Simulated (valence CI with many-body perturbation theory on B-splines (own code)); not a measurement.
## Missing levels of Rn⁷³⁺

Level of theory: valence CI with perturbative core correlation (CI+MBPT): three valence electrons over a frozen Dirac-Fock core [Ne], a basis of 11 s, 11 p, 9 d, 7 f, 5 g, 2 h, 1 i functions for each j, with the one-electron correlation potential Σ1 (screened to all orders), the two-electron term Σ2, the three-electron term Σ3, Breit, model QED; selected single and double excitations, second order for the rest (own B-spline code, finite nucleus).

The last digits are not significant, and no measured levels were compared; by estimate large intervals hold to a few tenths of a per cent, small ones and those within an open d or f shell to about a per cent.

```tsv
Level	E (× 10³ cm⁻¹)
(3s^2 3p1/2) J=1/2	0.00
(3s 3p1/2^2) J=1/2	?
(3s^2 3p3/2) J=3/2	6074.9
(3s 3p1/2 3p3/2) J=3/2 [a]	?
(3s 3p1/2 3p3/2) J=5/2	?
(3s 3p1/2 3p3/2) J=3/2 [b]	7870.8
(3s 3p1/2 3p3/2) J=1/2	7986.3
(3s^2 3d3/2) J=3/2	8383.5
(3s 3p1/2 3d3/2) J=3/2 [a]	9526.3
(3s^2 3d5/2) J=5/2	?
(3p1/2^2 3p3/2) J=3/2	?
(3s 3p1/2 3d3/2) J=5/2	9741.7
(3s 3p1/2 3d3/2) J=1/2	10010
(3s 3p1/2 3d3/2) J=3/2 [b]	10105
(3s 3p1/2 3d5/2) J=5/2 [a]	11066
(3s 3p1/2 3d5/2) J=7/2	11217
(3s 3p1/2 3d5/2) J=5/2 [b]	11314
(3s 3p1/2 3d5/2) J=3/2	11350
(3p1/2^2 3d3/2) J=3/2	11663
(3p1/2^2 3d5/2) J=5/2	?
```

Levels are named by their leading jj configuration (3d3/2^4 stands for four electrons in 3d with j = 3/2), which in mixed levels can hold well under half, so a name can repeat and another be missing. Letters in brackets count levels of one name in rising energy.

Problem. The levels stand in rising order. What does the calculation give for the missing energies?

Solution. (3s 3p1/2^2) J=1/2 1739.5; (3s 3p1/2 3p3/2) J=3/2 [a] 7505.4; (3s 3p1/2 3p3/2) J=5/2 7688.1; (3s^2 3d5/2) J=5/2 9599.6; (3p1/2^2 3p3/2) J=3/2 9665.7; (3p1/2^2 3d5/2) J=5/2 13147.

Time and hardware: the calculation behind this took 94 s on one thread of Arm Neoverse V1. The host was shared with other jobs.
